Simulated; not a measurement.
`[OH][Zn][O][SiH3]` + NH₃ → `[NH2][Zn][OH]` + silanol  (ligand exchange at a Zn–O bond)

Isolated molecules relaxed with PBE0-D4/def2-TZVP; ΔE leaves out vibrations. CBS: MP2 limit from def2 TZ/QZ plus the TZ coupled-cluster correction, frozen cores. This one scheme is used for every species. DFT in def2-TZVPP. B3LYP here is the variant with VWN-RPA as its local correlation; programs differ in this. HSE06 is defined as in plane-wave codes. Scalar relativity is left out up to krypton. One conformer a species, not always the lowest.

```tsv
level	ΔE (kcal/mol)	difference from CCSD(T)/CBS
revPBE-D4	8.6	-2.4
r2SCAN-D4	9.9	-1.1
PBE0-D4	9.6	-1.4
B3LYP-D4	10.3	-0.7
HSE06-D4	9.6	-1.4
ωB97M-V	10.0	-1.0
PBE	8.0	-3.0
BLYP	8.8	-2.2
r2SCAN0	10.4	-0.6
CAM-B3LYP	10.1	-0.9
RPA@PBE/def2-TZVPP	11.1	0.1
MP2/def2-SVP	16.3	5.3
CCSD/def2-SVP	16.7	5.7
CCSD(T)/def2-SVP	16.5	5.5
CCSD/def2-TZVPP	11.5	0.5
CCSD(T)/def2-TZVPP	11.1	0.1
CCSD(T)/CBS	11.0	0
```

Task: What do rigid-rotor, harmonic-oscillator terms from PBE0-D4/def2-TZVP frequencies (298.15 K, 1 bar) make of the CCSD(T)/CBS value? (Estimate.)

Result: The calculation gave: ΔZPE = -0.1 kcal/mol, ΔH = +10.3 kcal/mol, ΔS = -11 J/(mol·K), ΔG = +11.1 kcal/mol. Modes under 50 cm⁻¹ make the entropy rough.

Largest T1 diagnostic among the species: 0.017.

Leaving LDA and LC-ωPBE aside and taking each functional with its dispersion term where it has one, the values, not all of them listed here, spread over 3.7 kcal/mol, from PBE-D4 to BHLYP-D4. LDA lies −1.2 kcal/mol from PBE without D4. From PBE to PBE0 (25 % exact exchange), in def2-TZVPP and without D4, ΔE moves by +1.3 kcal/mol.

Wall times of runs on species here (4 to 8 atoms): CCSD(T)/def2-SVP single point (2 runs), 0.4 to 0.51 s each on 2 threads; BHLYP-D4/def2-TZVPP single point (4 runs), 0.97 to 2.9 s each on 2 to 4 threads; CCSD(T)/def2-TZVPP single point (2 runs), 1.6 to 5.5 s each on 2 threads; PBE0-D4/def2-TZVP vibrational analysis (4 runs), 7.5 to 68 s each on 2 to 4 threads. They ran on AMD EPYC 7R13 or Arm Neoverse V2 (where recorded). Some hosts were shared, so the times are rough. The program was a development build.
